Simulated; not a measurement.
The gradient vanishes at this geometry of C3H4Si.

```xyz
8

C     -1.5342    -0.1479     0.0445
Si     1.4671    -0.5107    -0.5435
C      0.9260     0.7257     0.4619
C     -0.2101    -0.0788    -0.0389
H     -2.0960    -0.9084    -0.4817
H     -2.0894     0.5635     0.6483
H      2.5776    -1.2276    -1.2085
H      0.9591     1.5843     1.1180
```
Charge 0, spin multiplicity 1.

### Question
Is this stationary point a minimum or a saddle point for PBE0/def2-TZVP, restricted? Give the evidence from the Hessian.

### Answer
First-order saddle, 186i cm⁻¹. Vibrational wavenumbers (cm⁻¹): 186i, 320, 394, 522, 676, 678 (the lowest ones). The lowest imaginary mode moves mainly H7. Stepping along it and relaxing lowers the energy by 87.9 kJ/mol: it rearranges (lost Si2–C4), and the point group is then Cs (minimum). Another start of this set ends 11.99 kJ/mol lower than the final point (C#C[SiH]=C; Cs).
